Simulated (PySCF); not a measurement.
Geometry (Å), X unknown:
```csv
atom,x,y,z
X1,0.39,0.03,-1.50
N2,-0.04,-0.01,0.18
C3,-0.38,-0.05,1.55
H4,-0.12,0.91,2.04
H5,-1.45,-0.23,1.69
H6,0.18,-0.85,2.07
F7,2.26,-0.01,-1.58
F8,-0.30,1.62,-2.20
F9,-0.39,-1.47,-2.29
```

Total charge 0, multiplicity 1, PBE0-D3(BJ)/def2-SVP geometry.

GIAO shieldings of the other atoms, PBE0, x2c-TZVPall-2c with free s on X and pcSseg-1 elsewhere, two-component X2C with screened spin–orbit coupling, gas phase (PySCF).

| atoms | spin-free (ppm) | with spin–orbit (ppm) |
| --- | --- | --- |
| F7/F8/F9 | 46.0 | 46.9 |
| N2 | -153.8 | -163.1 |
| C3 | 129.0 | 129.2 |
| H4/H5/H6 | 27.69 | 27.30 |

The difference holds spin–orbit coupling and the nuclei's own spin-dependent field terms, which count from fluorine on.

What is X, and roughly what is its own shielding with spin–orbit coupling?

Results:

X is niobium (Nb); σ = 1141 ppm at X1. The compound is Nb(NMe)F3 (SMILES C[N]=[Nb]([F])([F])[F]).

Timing: of two timed runs behind this (inputs of 9 atoms), the shorter took 42 s of wall time and the longer 2.8 min, on one thread of Arm Neoverse V1. The hosts were shared, so the times are rough.
